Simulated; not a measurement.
Polarisabilities and homonuclear dispersion coefficients (atomic units). Level of theory: scalar-relativistic Kohn-Sham, LDA (Slater exchange, VWN5 correlation), spin-polarised, spherical densities, finite nucleus; open shells are filled with parallel spins first (spin-orbit coupling, left out, can overturn this in heavy ions); Fermi nuclear charge, rms radius of each element as measured or else 0.836 A^(1/3) + 0.57 fm (a radial shooting solver on a logarithmic mesh with Libxc functionals). Response by self-consistent Sternheimer equations with the Hartree and adiabatic LDA kernel, the relativistic mass of each level held fixed and spin-orbit coupling left out. For heavy and open-shell atoms this level of theory can miss by tens of per cent. "Uncoupled" leaves out the induced potential. Quadrupole and octupole values are given only where no p, d or f shell is open.

| species | configuration | alpha1 (bohr^3) | alpha1, uncoupled | alpha2 (bohr^5) | alpha3 (bohr^7) | C6 | C8 | recommended alpha1 |
|---|---|---|---|---|---|---|---|---|
| Rn2+ | [Hg] 6p4 | 15.41 | 25.29 | - | - | 132.3 | - | - |
| N+ | [He] 2s2 2p2 | 3.883 | 5.553 | - | - | 8.399 | - | - |
| Li+ | [He] | 0.2149 | 0.2297 | 0.1429 | 0.2337 | 0.09109 | 0.3326 | - |
| Gd+ | [Xe] 4f7 5d1 6s1 | 63.85 | 95.38 | - | - | 581.2 | - | - |
| In | [Kr] 4d10 5s2 5p1 | 73.13 | 104.6 | - | - | 732.3 | - | 65 +/- 4 |

Recommended values: Schwerdtfeger and Nagle, table of static dipole polarisabilities (2023 update), measured or computed.

Cost: 5 timed runs behind this took 0.12 to 5.9 s of wall time each (median 1.6 s), on one thread (processor not recorded).
